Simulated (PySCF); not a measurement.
Two-component Hartree-Fock for Pu⁴⁸⁺ (plutonium, charge +48)

Start: [Kr] 4d10. Calculated with PySCF 2.14 in an even-tempered Gaussian basis (16 s from 6.8 bohr⁻², ratio 2.8; 14 p from 8.9 bohr⁻², ratio 2.8; 9 d from 8.9 bohr⁻², ratio 2.8; 3 f from 40 bohr⁻², ratio 3): generalised Hartree-Fock with the X2C-1e Hamiltonian and a Gaussian nucleus; one run each with spin-orbit coupling (SO) switched off, then screened by Boettger's factors.

```csv
spinor shell,electrons,"ε, spin-free (eV)","ε, screened SO (eV)",weight of nominal j (screened SO),"rms radius, screened SO (bohr)"
1s1/2,2,-124842.4,-124753.3,1.000,0.0148
2s1/2,2,-25558.7,-25530.8,1.000,0.0599
2p1/2,2,-21538.3,-24694.8,1.000,0.0501
2p3/2,4,-21538.3,-20435.3,1.000,0.0599
3s1/2,2,-8245.6,-8236.9,1.000,0.152
3p1/2,2,-7114.4,-7860.7,1.000,0.144
3p3/2,4,-7114.4,-6845.0,1.000,0.163
3d3/2,4,-6147.0,-6266.9,1.000,0.141
3d5/2,6,-6147.0,-6062.6,1.000,0.146
4s1/2,2,-3596.8,-3593.9,1.000,0.314
4p1/2,2,-3183.7,-3421.7,1.000,0.312
4p3/2,4,-3183.7,-3096.3,1.000,0.348
4d3/2,4,-2801.4,-2838.9,1.000,0.330
4d5/2,6,-2801.4,-2775.0,1.000,0.339
```

```
   quantity     spin-free   screened SO
E (hartree)  -27998.44951  -28096.76551
        M_J             0             0
       ⟨J²⟩         0.000         0.000
       ⟨L²⟩         0.000         0.261
       ⟨S²⟩         0.000         0.261
```

Breit and QED terms are absent; they matter most for the inner s and p1/2 levels.

Densities and radii are taken from the X2C orbitals without a picture-change correction, which distorts them close to the nucleus.

Without spin-orbit coupling the j labels of p, d and f shells carry no meaning; the spin-free column gives the mean over the occupied spinors of each nl shell.
